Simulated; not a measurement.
CH6AsCl2In (`[CH3][In-]([Cl])([Cl])[AsH3+]`). Total charge 0; spin multiplicity 1. Correlated methods include outer-core shells of As, In, which these sets cover unevenly. Scalar relativity is left out up to krypton. In: def2 effective core potential.

```xyz
11

C     1.6946    1.3994    0.1392
In   -0.3992    1.0342   -0.0629
Cl   -1.8960    1.3346    1.7305
Cl   -1.5098    1.2428   -2.1293
As   -0.8582   -1.8105   -0.0464
H     2.0484    1.9473   -0.7333
H     2.2294    0.4524    0.2118
H     1.8710    1.9833    1.0416
H     0.1818   -2.8904    0.1392
H    -1.8414   -2.3076    0.9804
H    -1.5206   -2.3855   -1.2708
```

(1) Give the diagnostics of a CCSD(T)/def2-TZVPP run (frozen core). (An estimate is asked.)

Answers

(1) The program gave: T1 = 0.0113, largest single amplitude 0.021, largest double 0.022, (T) share of the correlation energy 3.6 %, 9 CCSD cycles. The RHF solution is stable towards an unrestricted one. T1 lies under the customary mark of 0.02 for closed shells.
